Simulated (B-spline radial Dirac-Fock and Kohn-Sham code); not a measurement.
**Photoemission from Es⁴⁺ at Cu Kα (8047.8 eV), detector at θ = 45°, φ = 0°**

System: einsteinium as Es⁴⁺ in the configuration [Rn] 5f9. Model: Dirac-Hartree-Slater photoionisation with a Latter tail; cross sections with all multipoles, angular parameters from the dipole term and its interference with E2. Program: a radial finite-basis atomic code. Thresholds are orbital energies of the model. For linearly polarised light dσ/dΩ = σ/(4π) [1 + β P₂(cos θ) + (δ + γ cos²θ) sin θ cos φ], with θ from the polarisation vector and φ the angle between the beam and the projection of the electron momentum on the plane normal to the polarisation. The dipole factor is 1 + βP₂ and the non-dipole term is the rest of the bracket. Open shells are filled statistically over j.

Input of the calculation (task.json; shells as n, l, electrons):

```json
{"items": [{
  "Z": 99,
  "q": 4,
  "cfg": [[1, 0, 2], [2, 0, 2], [2, 1, 6], [3, 0, 2], [3, 1, 6], [3, 2, 10], [4, 0, 2], [4, 1, 6], [4, 2, 10], [4, 3, 14], [5, 0, 2], [5, 1, 6], [5, 2, 10], [5, 3, 9], [6, 0, 2], [6, 1, 6]],
  "A": 252,
  "rrms": 5.8505,
  "do": "xps",
  "hv": [60, 66.3, 73.7, 100, 108.0, 131.0, 135.0, 200, 201.0, 220.0, 460.0, 565.0, 635.0, 657.0, 678.0, 766.0, 800, 960.0, 1340.0, 1370.0, 1820.0, 3450.0, 3680.0, 5414.7, 6000, 8047.8, 9470.0, 9620.0, 11800.0, 15000]
}]}
```

Command: `python xray2_run.py task.json out`

| subshell | threshold (eV) | σ (kb) | β | γ | δ | dipole factor | non-dipole term | dσ/dΩ (kb/sr) |
| --- | --- | --- | --- | --- | --- | --- | --- | --- |
| 3s | 7006.4 | 7.36 | 1.62 | 1.64 | 0.001 | 1.404 | +0.581 | 1.16 |
| 3p1/2 | 6618.5 | 11.2 | 1.29 | 0.60 | 0.057 | 1.322 | +0.253 | 1.41 |
| 3p3/2 | 5299.7 | 27.3 | 1.43 | -0.02 | 0.018 | 1.359 | +0.005 | 2.96 |
| 3d3/2 | 4678.0 | 30.6 | 1.19 | 0.06 | 0.100 | 1.298 | +0.091 | 3.38 |
| 3d5/2 | 4421.5 | 39.2 | 1.23 | 0.26 | 0.090 | 1.309 | +0.155 | 4.57 |
| 4s | 1909.4 | 2.66 | 1.71 | 0.34 | -0.009 | 1.428 | +0.116 | 0.326 |
| 4p1/2 | 1726.8 | 3.57 | 1.68 | 0.02 | -0.015 | 1.420 | -0.005 | 0.402 |
| 4p3/2 | 1368.4 | 7.42 | 1.70 | -0.03 | 0.018 | 1.426 | +0.003 | 0.844 |
| 4d3/2 | 1076.4 | 6.26 | 1.43 | 0.57 | 0.091 | 1.357 | +0.266 | 0.809 |
| 4d5/2 | 1012.0 | 8.05 | 1.33 | 0.71 | 0.087 | 1.332 | +0.311 | 1.05 |
| 4f5/2 | 625.9 | 1.85 | 0.96 | 1.30 | 0.281 | 1.241 | +0.660 | 0.280 |
| 4f7/2 | 608.0 | 2.22 | 0.92 | 1.33 | 0.288 | 1.229 | +0.675 | 0.337 |
| 5s | 480.8 | 0.777 | 1.73 | 0.19 | -0.009 | 1.431 | +0.060 | 0.0922 |
| 5p1/2 | 404.9 | 0.966 | 1.71 | 0.02 | -0.015 | 1.428 | -0.004 | 0.109 |
| 5p3/2 | 311.8 | 1.91 | 1.74 | 0.02 | 0.019 | 1.436 | +0.020 | 0.221 |
| 5d3/2 | 199.2 | 1.33 | 1.46 | 0.66 | 0.086 | 1.364 | +0.294 | 0.176 |
| 5d5/2 | 185.1 | 1.69 | 1.33 | 0.78 | 0.085 | 1.333 | +0.336 | 0.225 |
| 5f5/2 | 60.00 | 0.163 | 0.96 | 1.32 | 0.273 | 1.239 | +0.659 | 0.0247 |
| 5f7/2 | 57.77 | 0.192 | 0.91 | 1.34 | 0.281 | 1.227 | +0.674 | 0.0291 |
| 6s | 109.6 | 0.171 | 1.73 | 0.15 | -0.009 | 1.432 | +0.048 | 0.0201 |
| 6p1/2 | 85.56 | 0.184 | 1.72 | 0.02 | -0.015 | 1.430 | -0.002 | 0.0209 |
| 6p3/2 | 68.66 | 0.332 | 1.75 | 0.03 | 0.020 | 1.438 | +0.024 | 0.0386 |
